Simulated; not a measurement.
A set of 12 reactions (ligand exchange), with CCSD(T)/CBS values in kJ/mol:

| reaction | ΔE |
| --- | --- |
| `[GaH2][SiH2][SnH3]` + `CN[SiH3]` → `C[N]([SiH3])[GaH2]` + `[SiH3][SnH3]` | -39.2 |
| `C[O][Ga]([NH2])[OH]` + NH₃ → `C[O][Ga]([NH2])[NH2]` + H₂O | 19.1 |
| `N=C(Cl)[SiH2][SiH3]` + `[OH][Al]([SH])[SH]` → `[SiH3][O][Al]([SH])[SH]` + `N=C([SiH3])Cl` | -114.7 |
| `[BH2][GeH]([CH3])[SiH3]` + `NC(N)=O` → `NC(=O)N[SiH3]` + `[BH2][GeH2][CH3]` | -29.3 |
| `[BH2][GeH]([F])[GaH2]` + `C[SeH]` → `C[Se][GaH2]` + `[BH2][GeH2][F]` | -76.1 |
| `O[SiH](S)Br` + `C=N` → `C=N[SiH](O)Br` + H₂S | 12.2 |
| `[SiH3]OBC=S` + `O[SiH3]` → `[SiH3]OBO[SiH3]` + `C=S` | -127.1 |
| `C=N[SiH](C)O` + HBr → `C=N[SiH](O)Br` + CH₄ | -105.2 |
| `CC(=O)O[AsH2]` + `C[SeH]` → `C[Se][AsH2]` + `CC(=O)O` | -61.6 |
| `O[SiH]1[CH2][GeH2]1` + HCl → `Cl[SiH]1[CH2][GeH2]1` + H₂O | -11.7 |
| `F[SiH2]C[SiH3]` + `[OH][GeH3]` → `F[SiH2][O][GeH3]` + `C[SiH3]` | -120.1 |
| `[CH3][Al]([CH3])[GaH2]` + HCl → `[Cl][GaH2]` + `[CH3][AlH][CH3]` | -107.0 |

Isolated molecules relaxed with PBE0-D4/def2-TZVP; ΔE leaves out vibrations. CCSD(T)/CBS adds triple-zeta CCSD(T) − MP2 to the extrapolated MP2 energy (def2 sets, frozen cores). This one scheme is used for every species. DFT in def2-TZVPP. Elements past krypton have def2 core potentials. For As, Br, Ga, Ge, Se, Sn outer-core shells are correlated without core-valence functions, which leaves a few kJ/mol of doubt a bond. Scalar relativity is left out up to krypton. One conformer a species, not always the lowest.

(1) Give the mean, mean absolute and largest difference (level minus CCSD(T)/CBS, kJ/mol) for: PBE-D4, r2SCAN-D4, PBE0-D4, ωB97X-V, B2PLYP, r2SCAN, MP2/def2-TZVPP, SCS-MP2/def2-TZVPP, CCSD/def2-TZVPP, CCSD(T)/def2-TZVPP, HF/def2-QZVPP, MP2/def2-QZVPP, SCS-MP2/def2-QZVPP, HF/CBS(def2). (Best estimate.)

The largest T1 diagnostic in the set is 0.016, for `C=S` (customary mark 0.02).

CCSD(T)/CBS is a level of theory with its own doubt, and the functionals carry their triple-zeta basis error, so these figures describe this set and don't rank the functionals.

Results:

(1) Computed: 
```json
{"level": "PBE-D4", "mean": "9.4", "mean absolute": "10.0", "largest": "26.2"}
{"level": "r2SCAN-D4", "mean": "2.4", "mean absolute": "3.7", "largest": "7.3"}
{"level": "PBE0-D4", "mean": "5.6", "mean absolute": "7.1", "largest": "17.7"}
{"level": "ωB97X-V", "mean": "1.4", "mean absolute": "3.4", "largest": "-7.9"}
{"level": "B2PLYP", "mean": "-0.4", "mean absolute": "4.2", "largest": "8.4"}
{"level": "r2SCAN", "mean": "2.4", "mean absolute": "3.8", "largest": "7.9"}
{"level": "MP2/def2-TZVPP", "mean": "-2.6", "mean absolute": "3.8", "largest": "-8.7"}
{"level": "SCS-MP2/def2-TZVPP", "mean": "-3.0", "mean absolute": "6.1", "largest": "-14.5"}
{"level": "CCSD/def2-TZVPP", "mean": "0.1", "mean absolute": "3.9", "largest": "7.0"}
{"level": "CCSD(T)/def2-TZVPP", "mean": "1.1", "mean absolute": "2.8", "largest": "6.0"}
{"level": "HF/def2-QZVPP", "mean": "-9.9", "mean absolute": "14.3", "largest": "-35.2"}
{"level": "MP2/def2-QZVPP", "mean": "-3.4", "mean absolute": "3.8", "largest": "-8.8"}
{"level": "SCS-MP2/def2-QZVPP", "mean": "-3.8", "mean absolute": "5.4", "largest": "-13.8"}
{"level": "HF/CBS(def2)", "mean": "-10.0", "mean absolute": "14.4", "largest": "-35.5"}
```

Wall times of runs on species here (2 to 13 atoms): PBE-D4/def2-TZVPP single point (44 runs), 0.2 to 16 s each; r2SCAN-D4/def2-TZVPP single point (44 runs), 0.45 to 17 s each; wB97X-V/def2-TZVPP single point (44 runs), 0.45 to 27 s each; MP2/def2-QZVPP single point (33 runs), 4.3 to 75 s each; PBE0-D4/def2-TZVP relaxation (44 runs), 0.6 s to 9 min each; PBE0-D4/def2-TZVP vibrational analysis (41 runs), 0.8 s to 8.5 min each. They ran on 2 to 4 threads of various AMD EPYC, Arm Neoverse and Intel Xeon processors (where recorded). Some hosts were shared, and the program was a development build.
